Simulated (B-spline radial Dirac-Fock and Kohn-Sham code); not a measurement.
## Mt 5d3/2: cross section and angular parameters

System: the Mt atom, configuration 1s2 2s2 2p6 3s2 3p6 3d10 4s2 4p6 4d10 4f14 5s2 5p6 5d10 5f14 6s2 6p6 6d7 7s2 (predicted ground configuration); threshold 258.0 eV (orbital energy of the model). The computed values come from an atomic code on a B-spline grid: Dirac-Hartree-Slater photoionisation with a Latter tail; cross sections with all multipoles, angular parameters from the dipole term and its interference with E2.

```tsv
hν (eV)	σ (kb)	β	γ	δ
300	256	0.347	0.155	-0.044
364	127	0.568	-1.127	0.234
378	115	0.352	-0.659	0.163
400	103	-0.015	-0.032	0.036
576	90.0	-0.907	-0.146	0.072
771	89.4	-0.403	-0.056	0.131
800	88.5	-0.334	-0.023	0.129
1000	79.3	0.045	0.154	0.096
1060	?	?	?	?
1190	69.1	0.295	0.231	0.063
1650	48.1	0.664	0.215	0.016
2000	36.9	0.834	0.145	0.002
3030	18.6	1.115	-0.015	0.003
3200	16.8	1.144	-0.028	0.006
3560	13.7	1.197	-0.045	0.012
4000	10.9	1.249	-0.047	0.020
5060	6.70	1.336	0.008	0.040
5700	5.15	1.371	0.069	0.051
7920	2.37	1.439	0.353	0.082
9251.7	1.60	1.458	0.545	0.097
12100	0.792	1.473	0.959	0.124
13600	0.574	1.472	1.169	0.136
```

Question: Give the values at 1060 eV.

Answer: σ = 76.1 kb, β = 0.133, γ = 0.187, δ = 0.085.
